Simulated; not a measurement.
Input:

Input:
```yaml
crystal:
  periodic: [false, false, false]
  atoms:
    - {symbol: Zn, position_ang: [0.00000000, -0.00000000, 0.00000000]}
    - {symbol: C, position_ang: [1.50659702, 0.23481357, -1.22599860]}
    - {symbol: H, position_ang: [2.20843249, -0.59816067, -1.14593134]}
    - {symbol: H, position_ang: [2.05019292, 1.15581845, -1.00445088]}
    - {symbol: H, position_ang: [1.16278408, 0.28730641, -2.26130871]}
    - {symbol: C, position_ang: [-1.50659702, -0.23481357, 1.22599860]}
    - {symbol: H, position_ang: [-2.06300876, -1.14472037, 0.99082744]}
    - {symbol: H, position_ang: [-2.19741799, 0.60865137, 1.16147603]}
    - {symbol: H, position_ang: [-1.16098274, -0.30889518, 2.25938747]}
basis:
  gaussian:
    orbitals: def2-TZVPP
hamiltonian:
  xc: pbe
magnetization: {spin_polarized: false}
correlation: {method: rpa, electrons: outside_noble_gas}
```

What final total energy does it print?

-1858.27144 Eh (RPA@PBE/def2-TZVPP). The basis has 210 functions.
